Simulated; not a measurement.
Results of a calculation; reference values are marked as such.
Valence configurations of Bk II (all share [Rn]). Level of theory: Dirac Kohn-Sham, BLYP, spin-unpolarised, spherical densities, finite nucleus; open shells fill j = l - 1/2 first; Fermi nuclear charge, rms radius 5.82 fm (estimated from 0.836 A^(1/3) + 0.57 fm) (a radial shooting solver on a logarithmic mesh with Libxc functionals). Order these by energy: 5f9 6d1; 5f8 7s1 7p1; 5f9 7p1; 5f9 7s1; 5f6 6d2 7s1 7p1; 5f7 6d2 7s1; 5f8 6d1 7s1; 5f8.5 6d0.5 7s1; 5f7 7s1 7p2; 5f8 7s2.

Answer. From the lowest, in eV above it: 5f9 7s1 0.000; 5f8.5 6d0.5 7s1 1.312; 5f8 7s2 1.485; 5f9 6d1 2.506; 5f8 6d1 7s1 3.242; 5f9 7p1 3.414; 5f8 7s1 7p1 5.323; 5f7 6d2 7s1 9.080; 5f7 7s1 7p2 15.780; 5f6 6d2 7s1 7p1 21.437. NIST lists [Rn] 5f9 7s1 as the ground configuration; this level of theory agrees among the configurations tried. The energies are those of spherical spin-averaged densities, not of single terms.

Time and hardware: 10 timed runs behind this took 0.26 to 0.29 s of wall time each (median 0.28 s), on one thread (processor not recorded).
